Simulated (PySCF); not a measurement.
Predicted microwave data (PySCF, PBE0-D3(BJ)/def2-SVP geometry optimisation, gas phase) for one isomer of C5H7BO2:

```
Rotational constants : A = 3324, B = 1959, C = 1635 MHz
Dipole components    : |μa| = 3.40 D, |μb| = 1.40 D, |μc| = 2.32 D
Inertial defect      : -100.94 u·Å²
κ                    : -0.62
```

**Question.** Which candidate fits, each taken in the one conformer that was computed?
A. `[CH3:1][C:2]1=[CH:3][C:4]/1=[CH:5]/[B:6]([OH:7])[OH:8]` with C5–B6–O7–H 0°, C5–B6–O8–H 180°
B. `CC#CB1OCCO1`
C. `[CH2:1]=[CH:2][B@@H-:3]1[O:4][CH:5]=[CH:6][CH:7]=[O+:8]1` with C1–C2–B3–O4 122°, C2–B3–O4–C5 -88°, B3–O4–C5–C6 -12°, C5–C6–C7–O8 10°, C2–B3–O8–C7 86°
D. `[CH:1]#[C:2]/[C:3]([CH3:4])=[CH:5]\[B:6]([OH:7])[OH:8]` with C5–B6–O7–H 0°, C5–B6–O8–H 180°
E. `[CH3:1]/[CH:2]=[CH:3]/[C:4]#[C:5][B:6]([OH:7])[OH:8]` with C5–B6–O7–H 180°, C5–B6–O8–H -179°
F. `[OH:1][B:2]([OH:3])[C:4]1=[CH:5][CH:6]=[CH:7][CH2:8]1` with H–O1–B2–O3 179°, O1–B2–O3–H 0°

**Answer.** C. It is C=C[B@@H-]1OC=CC=[O+]1, an asymmetric top, point group C1. The candidates at the same level (rigid rotor, commonest isotopes):

| SMILES | A (MHz) | B (MHz) | C (MHz) | μa (D) | μb (D) | μc (D) | Δ (u·Å²) | point group | rotor |
| --- | --- | --- | --- | --- | --- | --- | --- | --- | --- |
| OB(O)C1=CC=CC1 | 4678 | 1394 | 1081 | 0.32 | 0.81 | 0.08 | -3.31 | near Cs | asymmetric top |
| C=C[B@@H-]1OC=CC=[O+]1 | 3324 | 1959 | 1635 | 3.40 | 1.40 | 2.32 | -100.94 | C1 | asymmetric top |
| C#C/C(C)=C\B(O)O | 3155 | 1399 | 975.1 | 0.19 | 1.35 | 0.02 | -3.17 | – | asymmetric top |
| C/C=C/C#CB(O)O | 7723 | 634.6 | 591.9 | 1.21 | 0.58 | 0.24 | -8.00 | C1 | near-prolate asymmetric top |
| CC#CB1OCCO1 | 7421 | 932.2 | 841.3 | 0.72 | 0.01 | 0.00 | -9.58 | Cs | near-prolate asymmetric top |
| CC1=CC/1=C/B(O)O | 4082 | 1302 | 993.3 | 1.97 | 0.03 | 0.04 | -3.13 | near Cs | asymmetric top |

`CC1=CC/1=C/B(O)O` has C 39 % too low; `OB(O)C1=CC=CC1` has A 41 % too high; `C#C/C(C)=C\B(O)O` has C 40 % too low; `C/C=C/C#CB(O)O` has A 132 % too high; `CC#CB1OCCO1` has A 123 % too high. No structure here is proved a minimum.

Cost: 6 timed runs behind this (PBE0-D3(BJ)/def2-SVP geometry optimisation; inputs of 15 atoms) took 57 s to 9 min of wall time each (median 1.9 min), on one thread of various Arm Neoverse and Intel Xeon processors. The hosts were shared with other jobs.
